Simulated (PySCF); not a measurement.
## Y(CN)3: one run

Y(CN)3 (singlet). PySCF 2.14.0, RKS PBE0, Y def2-SVP with ECP28, C def2-SVP, N def2-SVP; non-relativistic Hamiltonian with scalar-relativistic core potentials where named; density fitting; no spin-orbit coupling. The geometry is an unrelaxed template.

```python
mol = gto.M(atom='''
Y      0.00000     0.00000     0.00000
C      2.39400     0.00000     0.00000
N      3.56400     0.00000     0.00000
C     -1.19700     2.07330     0.00000
N     -1.78200     3.08650     0.00000
C     -1.19700    -2.07330     0.00000
N     -1.78200    -3.08650     0.00000''',
    basis={'Y': 'def2-SVP', 'C': 'def2-SVP', 'N': 'def2-SVP'},
    ecp={'Y': 'def2-SVP'},
    charge=0, spin=0)
mf = dft.RKS(mol, xc='PBE0')
mf.grids.atom_grid = (50, 194)
mf = mf.density_fit()  # fitting sets: Y def2-universal-JKFIT, C def2-universal-JKFIT, N def2-universal-JKFIT
mf.conv_tol = 1e-08; mf.max_cycle = 55
mf.kernel(dm0)  # dm0: free metal ions and neutral atoms
```

Run from Python with OMP_NUM_THREADS=2; the lines above give its settings. Where DIIS fails, smearing, a level shift and second-order steps follow.
It took 3.1 s on 2 threads of Arm Neoverse V1 (shared host), peak memory 0.51 GiB.

(1) Where do the frontier levels lie, over both spins?

(2) What does the SCF print?

(3) What are the Mulliken charges and spins?

## Answers

(1) HOMO -9.91 eV, LUMO -4.02 eV. 

(2) 
```
init E= -320.365510731562
cycle= 1 E= -316.236799669322  delta_E= 4.13  |g|= 0.611  |ddm|= 3.51
cycle= 2 E= -315.89301527155  delta_E= 0.344  |g|= 1.37  |ddm|= 1.26
cycle= 3 E= -316.313178821513  delta_E= -0.42  |g|= 0.131  |ddm|= 0.929
cycle= 4 E= -316.31748630317  delta_E= -0.00431  |g|= 0.0161  |ddm|= 0.134
...
cycle= 9 E= -316.317567558532  delta_E= -1.2e-08  |g|= 6.62e-06  |ddm|= 0.000155
cycle= 10 E= -316.317567558571  delta_E= -3.92e-11  |g|= 9.86e-07  |ddm|= 1.91e-05
Extra cycle  E= -316.317567558572  delta_E= -8.53e-13  |g|= 1.88e-06  |ddm|= 2.85e-06
converged SCF energy = -316.317567558572
```

(3) 
| atom | charge (e) | spin (e) |
| --- | --- | --- |
| Y1 | 1.417 | 0.000 |
| C2 | -0.376 | 0.000 |
| N3 | -0.097 | 0.000 |
| C4 | -0.376 | 0.000 |
| N5 | -0.097 | 0.000 |
| C6 | -0.376 | 0.000 |
| N7 | -0.097 | 0.000 |
